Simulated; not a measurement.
Reactions of C2H7NSn, SMILES `C[CH2][Sn][NH2]`.

Gas-phase electronic energies from the program, PBE0-D4/def2-TZVP geometries. CCSD(T)/CBS adds triple-zeta CCSD(T) − MP2 to the extrapolated MP2 energy (def2 sets, frozen cores). This one scheme is used for every species. Functionals use def2-TZVPP. B3LYP here is the variant with VWN-RPA as its local correlation; programs differ in this. Triplets are unrestricted, without spin–orbit coupling. def2 core potentials past Kr. For Br, Sn outer-core shells are correlated without core-valence functions, which leaves a few kJ/mol of doubt a bond. Scalar relativity is left out up to krypton. Each species was taken in one conformer, which may not be the lowest.

```tsv
reaction	CCSD(T)/CBS(def2) (kJ/mol)
`C[CH2][Sn][NH2]` + HBr → `C[CH2][Sn][Br]` + NH₃	?
`C[CH2][Sn][NH2]` + `NN([SiH3])[SiH3]` → `[NH2][Sn][N]([SiH3])[SiH3]` + `CCN`	-208
`C[CH2][Sn][NH2]` + `CCCC(C)CC` → `[CH3][Sn][NH2]` + `CCCC(CC)CC`	-10
`C[CH2][Sn][NH2]` + `BrB(Br)Br` → `C[CH2][Sn][Br]` + `NB(Br)Br`	-170
`C[CH2][Sn][NH2]` → `N/C=[CH]/[SnH3]`	165
`C[CH2][Sn][NH2]` + H₂O → `C[CH2][Sn][OH]` + NH₃	-20
`C[CH2][Sn][NH2]` → `N=C[CH2][SnH3]`	157
`C[CH2][Sn][NH2]` + H₂O → `[NH2][Sn][OH]` + `CC`	?
`C[CH2][Sn][NH2]` → `[CH2]` (triplet) + `[CH3][Sn][NH2]`	?
`C[CH2][Sn][NH2]` + `[F][Al]([F])[O][SiH3]` → `[NH2][Sn][O][SiH3]` + `C[CH2][Al]([F])[F]`	33
```

Q: Fill in the missing values. (Estimate.)

A: The calculation gave: `C[CH2][Sn][NH2]` + HBr → `C[CH2][Sn][Br]` + NH₃: -111.4 kJ/mol; `C[CH2][Sn][NH2]` + H₂O → `[NH2][Sn][OH]` + `CC`: -98.0 kJ/mol; `C[CH2][Sn][NH2]` → `[CH2]` (triplet) + `[CH3][Sn][NH2]`: +422.2 kJ/mol.

Largest T1 diagnostic: 0.017, for `[NH2][Sn][OH]`.

Wall-clock times of runs on species here (2 to 26 atoms): PBE0-D4/def2-TZVPP single point (22 runs), 0.2 to 8.5 s each on 2 to 6 threads, plus one NVIDIA H100 GPU for 3 of the runs; PBE0-D4/def2-TZVP vibrational analysis (17 runs), 0.8 s to 2.4 min each on 2 to 4 threads, plus one NVIDIA H100 GPU for one of the runs. They ran on various AMD EPYC, Arm Neoverse and Intel Xeon processors (where recorded). Some hosts and some GPUs were shared with other jobs. The program was a development build.
